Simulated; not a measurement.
Values are calculated unless marked as measured or tabulated.
All-electron atom: Ni16+ in [Ne] 3s2.

Level of theory: scalar-relativistic Kohn-Sham, r2SCAN, spin-polarised, spherical densities, finite nucleus; meta-GGA in the generalised Kohn-Sham scheme; Fermi nuclear charge, rms radius 3.7757 fm (a radial shooting solver on a logarithmic mesh with Libxc functionals).

Energy parts (eV):
part                      energy
total                 -37925.746
kinetic                38513.877
electron-nucleus      -83354.515
Hartree                 8191.020
exchange-correlation   -1276.129

Orbitals (lengths in bohr, moments of r in powers of bohr; r(max) is where P^2 peaks):
orbital  occ.  eigenvalue (eV)   r(max)
1s          2        -8809.985  0.03540
2s          2        -1537.088   0.2031
2p          6        -1401.212   0.1636
3s          2        -554.6309   0.5779

The highest occupied level is 3s at -554.63 eV. The electron density at the nucleus is 1.994e+04 e/bohr^3 (large components only). Summed over all electrons, <r^2> = 1.341 bohr^2, which gives a Langevin (diamagnetic) susceptibility term of -1.06 x 10^-6 cm^3/mol. The density falls to 0.001 e/bohr^3 at r = 1.42 bohr. For comparison, the ionisation energy in NIST's Atomic Spectra Database is 571.1 eV (semi-empirical). In exact Kohn-Sham theory the highest level is minus the ionisation energy, but local and semilocal functionals leave it too shallow, through self-interaction and a potential that decays too fast; potentials with the right tail come closer.

The calculation behind this took 0.12 s on one thread (processor not recorded).
